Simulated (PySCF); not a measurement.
C₂H₅S, doublet, at a GFN2-xTB geometry; MP2/3-21G run with PySCF.

A correct input:

The PySCF input:
```python
from pyscf import gto, scf, mp

mol = gto.Mole()
mol.atom = '''
    C    -1.66842791    0.12558021    0.07261586
    C    -0.37718120   -0.53131894    0.37612092
    S     1.11984478    0.10961833   -0.18661617
    H    -2.01138632   -0.08788961   -0.94779789
    H    -2.43483778   -0.23552594    0.75727740
    H    -1.58775511    1.20871890    0.17291752
    H    -0.34115403   -1.59241763    0.54637014
    H     0.73127142    1.38765345   -0.23532908
'''
mol.basis = '3-21g'
mol.spin = 1
mol.verbose = 4
mol.build()

mf = scf.UHF(mol)
mf.kernel()

pt = mp.MP2(mf)
pt.kernel()
print('E(MP2) = %.10f' % pt.e_tot)
```

It converges to -473.94274 Eh.

Edit:
```diff
-pt = mp.MP2(mf)
+pt = mp.MP2(mf, frozen=14)
 pt.kernel()
```

Predict the outcome of the edited job.

frozen counts orbitals, but was given the number of core electrons, so 14 orbitals of each spin are frozen, most of the valence shell included. The run ends without an error, but with the wrong result: -473.73201 Eh against -473.94274 Eh for the correct input (132.2 kcal/mol). Signs: MP2 correlation energy -0.0187 Eh in place of -0.2294 Eh.

Edit:
```diff
 mf = scf.UHF(mol)
-mf.kernel()
```

What does the program do after this edit?

The input no longer runs the SCF ahead of the correlated step. The program runs it by itself and gives the same energy as the correct input, -473.94274 Eh, so here the slip does no harm.

Edit:
```diff
-    S     1.11984478    0.10961833   -0.18661617
+S     1.11984478    0.10961833
```

Predict the outcome of the edited job.

The z coordinate of atom 3 was lost. The program stops before any SCF cycle: `ValueError: Coordinates error in S     1.11984478    0.10961833`.

Edit:
```diff
+S     1.11984478    0.10961833   -0.18661617
```

What happens when this is run?

The line of atom 3 was pasted twice. The program stops before any SCF cycle: `RuntimeError: Ill geometry`.
